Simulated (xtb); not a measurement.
C₂H₈GaN (SMILES [CH3][Ga]([CH3])[NH2]), singlet, geometry from GFN2-xTB (such geometries of metal compounds can be far from the true shape).

Input for xtb:
```
$ xtb mol.xyz --gfn 1 --ohess --json

# file mol.xyz
12

Ga    -0.00709451     0.00460620    -0.00714112
C     -1.47199618    -1.39543412    -0.17665421
H     -1.03944064    -2.37467805    -0.39585468
H     -2.17872222    -1.14504898    -0.97070797
H     -2.02896157    -1.48152489     0.75972005
C      0.13033080     1.80004736    -0.94945224
H      0.26125667     1.66657442    -2.02620221
H      0.98208639     2.36703510    -0.56726568
H     -0.77564079     2.39282419    -0.80161230
N      1.35270193    -0.41356163     1.13700129
H      2.15140436     0.17015384     1.35088087
H      1.42902616    -1.27087592     1.67004633
```

### Question
What does this run give for the harmonic frequencies (imaginary ones negative), HOMO-LUMO gap?

### Answer

- harmonic frequencies (imaginary ones negative) = -114, -48, 54, 127, 150, 186, 331, 495, 543, 551, 571, 573, 625, 643, 673, 1253, 1259, 1445, 1446, 1448, 1448, 1508, 2950, 2954, 2976, 2982, 2993, 2997, 3442, 3501 cm⁻¹
- HOMO-LUMO gap = 5.37 eV

The two imaginary modes show that the optimisation ended at a saddle point, not at a minimum. Both results belong to that structure.
